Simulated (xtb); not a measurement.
Relaxation of F2H2O2Si2 (drawn as O=[Si](F)[Si@H](O)F). Method: GFN2-xTB in xtb.

```bash
xtb start.xyz --gfn 2 --chrg 0 --uhf 0 --ohess vtight --cycles 600 --iterations 500
```

```xyz
8

Si     0.322401    -0.372337     0.457392
F      1.010325     0.442512     1.763769
O     -1.133472    -1.131391     0.956771
Si    -0.123412     1.084782    -1.175135
F      0.595075     0.899864    -2.689277
O     -1.083086     2.250125    -0.919587
H      1.262742    -1.388497    -0.038545
H     -0.850574    -1.785059     1.644613
```

Output:

```
   -------------------------------------------------
          |                Calculation Setup                |
           -------------------------------------------------

          program call               : xtb start.xyz --gfn 2 --chrg 0 --uhf 0 --ohess vtight --cycles 600 --iterations 500
          coordinate file            : start.xyz


           -------------------------------------------------
          |                 G F N 2 - x T B                 |
           -------------------------------------------------

        Reference                      10.1021/acs.jctc.8b01176
      * Hamiltonian:
        H0-scaling (s, p, d)           1.850000    2.230000    2.230000
        zeta-weighting                 0.500000
      * Dispersion:
        s8                             2.700000
        a1                             0.520000
        a2                             5.000000
        s9                             5.000000
      * Repulsion:
        kExp                           1.500000    1.000000
        rExp                           1.000000
      * Coulomb:
        alpha                          2.000000
        third order                    shell-resolved
        anisotropic                    true
        a3                             3.000000
        a5                             4.000000
        cn-shift                       1.200000
        cn-exp                         4.000000
        max-rad                        5.000000


          ...................................................
          :                      SETUP                      :
          :.................................................:
          :  # basis functions                  38          :
          :  # atomic orbitals                  36          :
          :  # shells                           16          :
          :  # electrons                        36          :
          :  max. iterations                   500          :
          :  Hamiltonian                  GFN2-xTB          :
          :  restarted?                      false          :
          :  GBSA solvation                  false          :
          :  PC potential                    false          :
          :  electronic temp.          300.0000000     K    :
          :  accuracy                    1.0000000          :
          :  -> integral cutoff          0.2500000E+02      :
          :  -> integral neglect         0.1000000E-07      :
          :  -> SCF convergence          0.1000000E-05 Eh   :
          :  -> wf. convergence          0.1000000E-03 e    :
          :  Broyden damping             0.4000000          :
          :  net charge                          0          :
          :  unpaired electrons                  0          :
          ...................................................

 iter      E             dE          RMSdq      gap      omega  full diag
   1    -22.2455242 -0.222455E+02  0.107E+01    4.46       0.0  T
   2    -22.3510038 -0.105480E+00  0.784E+00    3.85       1.0  T
   3    -22.3574982 -0.649440E-02  0.381E+00    4.17       1.0  T
   4    -22.3577392 -0.240995E-03  0.185E+00    3.82       1.0  T
   5    -22.3586877 -0.948482E-03  0.110E+00    4.28       1.0  T
   6    -22.3655923 -0.690465E-02  0.521E-01    4.14       1.0  T
   7    -22.3667457 -0.115342E-02  0.225E-01    4.11       1.0  T
   8    -22.3665125  0.233204E-03  0.278E-01    4.12       1.0  T
   9    -22.3668563 -0.343728E-03  0.794E-02    4.09       1.0  T
  10    -22.3668857 -0.294432E-04  0.189E-02    4.08       1.9  T
  11    -22.3668871 -0.135860E-05  0.686E-03    4.08       5.2  T
  12    -22.3668872 -0.169216E-06  0.734E-04    4.08      48.2  T
  13    -22.3668872 -0.553193E-10  0.648E-04    4.08      54.5  T

   *** convergence criteria satisfied after 13 iterations ***

         #    Occupation            Energy/Eh            Energy/eV
      -------------------------------------------------------------
         1        2.0000           -0.8848340             -24.0776
       ...           ...                  ...                  ...
        12        2.0000           -0.5218205             -14.1995
        13        2.0000           -0.5145183             -14.0008
        14        2.0000           -0.5058754             -13.7656
        15        2.0000           -0.4928656             -13.4116
        16        2.0000           -0.4670667             -12.7095
        17        2.0000           -0.4637188             -12.6184
        18        2.0000           -0.4267159             -11.6115 (HOMO)
        19                         -0.2767088              -7.5296 (LUMO)
        20                         -0.2240234              -6.0960
        21                         -0.2096545              -5.7050
        22                         -0.1850530              -5.0355
        23                         -0.1273879              -3.4664
       ...                                ...                  ...
[...]
                             4 Si   0.775
     2   9 F    1.160 --     1 Si   1.076
     3   8 O    2.200 --     1 Si   1.235     8 H    0.876
     4  14 Si   4.208 --     6 O    2.232     5 F    1.124     1 Si   0.775
     5   9 F    1.213 --     4 Si   1.124
     6   8 O    2.365 --     4 Si   2.232
     7   1 H    0.998 --     1 Si   0.873
     8   1 H    0.900 --     3 O    0.876
 ---------------------------------------------------------------------------

Topologies differ in total number of bonds
Writing topology from bond orders to xtbtopo.mol

molecular dipole:
                 x           y           z       tot (Debye)
 q only:        0.126      -1.148       0.482
   full:        0.490      -1.867       0.722       5.239
molecular quadrupole (traceless):
                xx          xy          yy          xz          yz          zz
 q only:        1.132       3.240       0.787      -2.910       0.254      -1.919
  q+dip:        1.959       4.478      -0.540      -4.615       1.407      -1.419
   full:        1.622       8.123      -1.638      -4.136       1.013       0.016

           -------------------------------------------------
          |                Geometry Summary                 |
           -------------------------------------------------

      molecular mass/u    :      128.1824951
   center of mass at/Å    :        0.0122678       0.4498710      -0.2752716
  moments of inertia/u·Å² :        0.1359865E+03   0.3695606E+03   0.3842034E+03
rotational constants/cm⁻¹ :        0.1239655E+00   0.4561534E-01   0.4387684E-01

 * 7 selected distances

     #   Z          #   Z                                           value/Å
     1  14 Si       2   9 F                                       1.6149233
     1  14 Si       3   8 O                                       1.6122858
     1  14 Si       4  14 Si                                      2.2675984 (max)
Molecule has no symmetry elements
It seems to be the C1 point group
     4  14 Si       5   9 F                                       1.6127207
     4  14 Si       6   8 O                                       1.5038069
     1  14 Si       7   1 H                                       1.4606503
     3   8 O        8   1 H                                       0.9532291 (min)

 * 5 distinct bonds (by element types)

   Z      Z             #   av. dist./Å        max./Å        min./Å
   1 H    8 O           1     0.9532291     0.9532291     0.9532291
   1 H   14 Si          1     1.4606503     1.4606503     1.4606503
   8 O   14 Si          2     1.5580463     1.6122858     1.5038069
   9 F   14 Si          2     1.6138220     1.6149233     1.6127207
  14 Si  14 Si          1     2.2675984     2.2675984     2.2675984

           -------------------------------------------------
          |               Frequency Printout                |
           -------------------------------------------------
 projected vibrational frequencies (cm⁻¹)
eigval :       -0.00    -0.00    -0.00    -0.00    -0.00     0.00
eigval :       28.60   110.62   129.37   179.41   246.23   264.46
eigval :      279.30   315.81   496.02   659.55   671.60   743.68
eigval :      790.14   816.91   937.19  1419.32  2273.86  3659.15
 reduced masses (amu)
   1: 21.65   2: 18.70   3: 20.54   4: 20.86   5: 19.45   6: 19.92   7: 17.57   8: 18.10
   9: 18.16  10: 16.22  11: 15.53  12: 23.10  13: 21.32  14: 10.43  15: 21.92  16:  3.42
  17:  3.21  18:  7.18  19: 21.19  20: 21.33  21: 20.16  22: 20.84  23:  1.86  24:  1.88
 IR intensities (km·mol⁻¹)
   1:  0.51   2:  1.02   3:  1.87   4:  0.98   5:  1.69   6:  1.69   7:  0.61   8:  7.27
   9:  7.37  10: 20.40  11: 65.30  12: 39.26  13: 84.47  14:133.16  15: 27.59  16:196.87
  17: 86.66  18:156.05  19:325.76  20:145.11  21:194.88  22:222.56  23:270.71  24: 24.72
 Raman intensities (Ä⁴*amu⁻¹)
   1:  0.00   2:  0.00   3:  0.00   4:  0.00   5:  0.00   6:  0.00   7:  0.00   8:  0.00
   9:  0.00  10:  0.00  11:  0.00  12:  0.00  13:  0.00  14:  0.00  15:  0.00  16:  0.00
  17:  0.00  18:  0.00  19:  0.00  20:  0.00  21:  0.00  22:  0.00  23:  0.00  24:  0.00
 output can be read by thermo (or use thermo option).
 writing <g98.out> molden fake output.
 recommended (thermochemical) frequency scaling factor: 1.0
           -------------------------------------------------
          |             Thermodynamic Functions             |
           -------------------------------------------------

c1  symmetry found (for desy threshold:  0.10E+00) used in thermo

          ...................................................
          :                      SETUP                      :
          :.................................................:
          :  # frequencies                          18      :
          :  # imaginary freq.                       0      :
          :  linear?                             false      :
          :  only rotor calc.                    false      :
          :  symmetry                               c1      :
          :  rotational number                       1      :
          :  scaling factor                  1.0000000      :
          :  rotor cutoff                   50.0000000 cm⁻¹ :
          :  imag. cutoff                  -20.0000000 cm⁻¹ :
          :.................................................:

    mode    ω/cm⁻¹     T·S(HO)/kcal·mol⁻¹    T·S(FR)/kcal·mol⁻¹   T·S(vib)
   ------------------------------------------------------------------------
       1     28.60    -1.76627 (  9.67%)    -1.22143 ( 90.33%)    -1.27413
       2    110.62    -0.97135 ( 95.99%)    -0.82115 (  4.01%)    -0.96534
       3    129.37    -0.88116 ( 97.82%)    -0.77480 (  2.18%)    -0.87884
       4    179.41    -0.69605 ( 99.40%)    -0.67797 (  0.60%)    -0.69594
       5    246.23    -0.52398 ( 99.83%)    -0.58420 (  0.17%)    -0.52408
       6    264.46    -0.48663 ( 99.87%)    -0.56305 (  0.13%)    -0.48672
       7    279.30    -0.45854 ( 99.90%)    -0.54687 (  0.10%)    -0.45863
   ------------------------------------------------------------------------

   temp. (K)  partition function   enthalpy   heat capacity  entropy
                                   cal/mol     cal/K/mol   cal/K/mol   J/K/mol
 298.15  VIB   312.                 3427.080     19.262     21.227
         ROT  0.336E+06              888.752      2.981     28.267
         INT  0.105E+09             4315.832     22.243     49.493
         TR   0.140E+28             1481.254      4.968     40.440
         TOT                        5797.0864    27.2115    89.9332   376.2804

       T/K    H(0)-H(T)+PV         H(T)/Eh          T*S/Eh         G(T)/Eh
   ------------------------------------------------------------------------
    298.15    0.923825E-02    0.411810E-01    0.427302E-01   -0.154919E-02
   ------------------------------------------------------------------------

         :::::::::::::::::::::::::::::::::::::::::::::::::::::
         ::                  THERMODYNAMIC                  ::
         :::::::::::::::::::::::::::::::::::::::::::::::::::::
         :: total free energy         -22.312287483520 Eh   ::
         ::.................................................::
         :: total energy              -22.310738289102 Eh   ::
         :: zero point energy           0.031942713816 Eh   ::
         :: G(RRHO) w/o ZPVE           -0.033491908234 Eh   ::
         :: G(RRHO) contrib.           -0.001549194418 Eh   ::
         :::::::::::::::::::::::::::::::::::::::::::::::::::::

optimized geometry written to: xtbopt.xyz


           -------------------------------------------------
          | TOTAL ENERGY              -22.310738289102 Eh   |
          | TOTAL ENTHALPY            -22.269557330041 Eh   |
          | TOTAL FREE ENERGY         -22.312287483520 Eh   |
          | GRADIENT NORM               0.000179011776 Eh/α |
          | HOMO-LUMO GAP               4.320023666566 eV   |
           -------------------------------------------------
```

Outcome: the intended bonds are there; minimum. Bonds are judged by distance (1.2 times the sum of covalent radii, 1.32 for bridging hydrogen, 1.5 where pieces are held stiffly; atoms across a flat four-ring of two O, N, S or halogen bridges, and doubly bridged s-block atoms, are not joined).
